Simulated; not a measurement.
`CO[SiH](O)Br` + `CC[SiH2]S` → `CCC[SiH2]S` + `O[SiH](O)Br`  (formal exchange of groups at a C–O bond)

Isolated molecules relaxed with PBE0-D4/def2-TZVP; ΔE leaves out vibrations. CCSD(T)/CBS adds triple-zeta CCSD(T) − MP2 to the extrapolated MP2 energy (def2 sets, frozen cores). DFT in def2-TZVPP. B3LYP here is the variant with VWN-RPA as its local correlation; programs differ in this. For Br outer-core shells are correlated without core-valence functions, which leaves a few kJ/mol of doubt a bond. Scalar relativity is left out up to krypton. Each species was taken in one conformer, which may not be the lowest.

(1) Is it downhill or uphill in electronic energy at CCSD(T)/CBS, and by how much? (Best estimate.)

(2) What do these levels give: PBE0-D4, B3LYP-D4, ωB97X-V, B2PLYP, r2SCAN, PBE0, B3LYP, HF/def2-TZVPP, CCSD/def2-TZVPP, HF/CBS(def2), MP2/CBS(def2), CCSD/CBS(def2)? (An estimate is asked.)

Largest T1 diagnostic among the species: 0.010.

Results:

(1) The program gave: Downhill: ΔE = -13.8 kcal/mol.

(2) The calculation gave: PBE0-D4 -13.3, B3LYP-D4 -11.6, ωB97X-V -12.3, B2PLYP -12.4, r2SCAN -12.9, PBE0 -13.1, B3LYP -11.4, HF/def2-TZVPP -10.6, CCSD/def2-TZVPP -13.1, HF/CBS(def2) -10.4, MP2/CBS(def2) -15.0, CCSD/CBS(def2) -13.6 kcal/mol.

In def2-TZVPP, CCSD(T) changes the Hartree–Fock value by −2.7 kcal/mol (the triples alone add −0.2 kcal/mol) and MP2 changes it by −4.0 kcal/mol.

Wall times of runs on species here (7 to 15 atoms): PBE0-D4/def2-TZVPP single point (4 runs), 2 to 5.5 s each on 2 to 4 threads, plus one NVIDIA H100 GPU for one of the runs; PBE0-D4/def2-TZVP vibrational analysis (2 runs), 2.4 to 2.6 min each on 2 to 4 threads. They ran on AMD EPYC 7R13 or Intel Xeon Platinum 8259CL (where recorded). Some hosts and some GPUs were shared, and the program was a development build.
